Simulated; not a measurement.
Reactions of C2H9BN2, SMILES `NBCCN`.

Calculated with an electronic-structure code (gas phase, PBE0-D4/def2-TZVP geometries, no zero-point term in ΔE). CCSD(T)/CBS adds triple-zeta CCSD(T) − MP2 to the extrapolated MP2 energy (def2 sets, frozen cores). This one scheme is used for every species. Triplets are unrestricted, without spin–orbit coupling. def2 core potentials past Kr. For Sb outer-core shells are correlated without core-valence functions, which leaves a few kJ/mol of doubt a bond. One conformer a species, not always the lowest.

Q: Order these by ΔE at CCSD(T)/CBS, lowest first. (Estimate.)
A. `NBCCN` + H₂S → `NBS` + `CCN`
B. `NBCCN` + `F[SiH2][SbH2]` → `N[BH][SbH2]` + `NCC[SiH2]F`
C. `NBCCN` + H₂ → `CBN` + CH₃NH₂
D. `NBCCN` → `NBCN` + `[CH2]` (triplet)
E. `NBCCN` + H–F → `NBCF` + CH₃NH₂
F. `NBCCN` + `CNC` → `CN(C)BN` + `CCN`
G. `NBCCN` + `O[SiH3]` → `NBO[SiH3]` + `CCN`
H. `NBCCN` + CH₄ → `CCCBN` + NH₃

A: G (-121.9 kJ/mol), F (-101.4 kJ/mol), A (-67.7 kJ/mol), C (-59.0 kJ/mol), H (-21.9 kJ/mol), B (+16.9 kJ/mol), E (+56.0 kJ/mol), D (+449.9 kJ/mol).

Largest T1 diagnostic: 0.014, for `N[BH][SbH2]`.

Wall-clock times of runs on species here (2 to 15 atoms): PBE0-D4/def2-TZVP relaxation (21 runs), 0.15 to 65 s each; PBE0-D4/def2-TZVP vibrational analysis (19 runs), 0.15 s to 3 min each. They ran on 2 to 4 threads of various AMD EPYC, Arm Neoverse and Intel Xeon processors (where recorded). Some hosts were shared, and the program was a development build.
